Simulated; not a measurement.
Results of a calculation; reference values are marked as such.
The radon ion Rn2+, configuration [Xe] 4f14 5d9 6s2 6p5 (not the ground configuration). Code: a radial shooting solver on a logarithmic mesh with Libxc functionals. Model: Dirac Kohn-Sham, PBE, spin-unpolarised, spherical densities, point nucleus; open shells fill j = l - 1/2 first.

Normalised radial functions P(r) = r R(r) (large component), r in bohr:

r           5d5/2    6p3/2
0.001068   0.0000   0.0009
0.001436   0.0000   0.0016
0.00193    0.0001   0.0027
0.002616   0.0001   0.0047
0.003517   0.0003   0.0080
0.004767   0.0008   0.0135
0.006409   0.0019   0.0220
0.008616   0.0042   0.0349
0.01168    0.0094   0.0540
0.0157     0.0199   0.0785
0.02111    0.0409   0.1060
0.02861    0.0811   0.1284
0.03846    0.1471   0.1281
0.05171    0.2425   0.0849
0.07008    0.3516  -0.0135
0.09422    0.4086  -0.1308
0.1277     0.3156  -0.1823
0.1717     0.0146  -0.0761
0.2308    -0.3900   0.1451
0.3128    -0.5922   0.2607
0.4206    -0.3011   0.0707
0.5655     0.3728  -0.2780
0.7664     0.9808  -0.3860
1.03       1.0890  -0.0446
1.385      0.7694   0.4788
1.877      0.3569   0.7762
2.524      0.1091   0.6763
3.421      0.0185   0.3657
4.599      0.0017   0.1246
6.184      0.0001   0.0232

5d5/2: eigenvalue -68.677 eV, 2 radial nodes at r = 0.174, 0.485 bohr, <r> = 1.07 bohr, 90 % of the charge inside 1.58 bohr. 6p3/2: eigenvalue -25.026 eV, 4 radial nodes at r = 0.0677, 0.191, 0.447, 1.06 bohr, <r> = 2.25 bohr, 90 % of the charge inside 3.25 bohr.

The run behind this took 0.25 s on one thread (processor not recorded).
